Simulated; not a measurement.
Results of a calculation; reference values are marked as such.
Dispersion coefficients C6 (hartree bohr^6) between ground-configuration atoms and ions, from the Casimir-Polder integral (3/pi) of alpha_A(iw) alpha_B(iw). Code: a radial shooting solver on a logarithmic mesh with Libxc functionals. Model: scalar-relativistic Kohn-Sham, LDA (Slater exchange, Perdew-Wang correlation), spin-polarised, spherical densities, finite nucleus; open shells are filled with parallel spins first (spin-orbit coupling, left out, can overturn this in heavy ions); Fermi nuclear charge, rms radius of each element as measured or else 0.836 A^(1/3) + 0.57 fm. Response by self-consistent Sternheimer equations with the Hartree and adiabatic LDA kernel, the relativistic mass of each level held fixed and spin-orbit coupling left out. For heavy and open-shell atoms this level of theory can miss by tens of per cent.

| C6 | Pm3+ | Mo2+ | Es | Rf | Si | Md | Ra |
|---|---|---|---|---|---|---|---|
| Pm3+ | 38.97 |  |  |  |  |  |  |
| Mo2+ | 45.95 | 56.38 |  |  |  |  |  |
| Es | 184.3 | 252.1 | 1597 |  |  |  |  |
| Rf | 171.2 | 230.7 | 1391 | 1222 |  |  |  |
| Si | 91.23 | 123.9 | 725.5 | 640.8 | 343.2 |  |  |
| Md | 175.6 | 239.5 | 1504 | 1312 | 685.2 | 1417 |  |
| Ra | 261.5 | 367.6 | 2544 | 2194 | 1124 | 2390 | 4159 |

Static polarisabilities (bohr^3): Pm3+ ([Xe] 4f4) 6.665, Mo2+ ([Kr] 4d4) 10.52, Es ([Rn] 5f11 7s2) 113.6, Rf ([Rn] 5f14 6d2 7s2) 101.2, Si ([Ne] 3s2 3p2) 41.93, Md ([Rn] 5f13 7s2) 105.2, Ra ([Rn] 7s2) 218.4. The combination rule 2 Ca Cb / ((alpha_b/alpha_a) Ca + (alpha_a/alpha_b) Cb) gives 226.6 for Mo2+-Md, against 239.5 from the integral.

Run times: 7 timed runs behind this needed 0.39 to 3.7 s of wall time each (median 2.1 s), on one thread (processor not recorded).
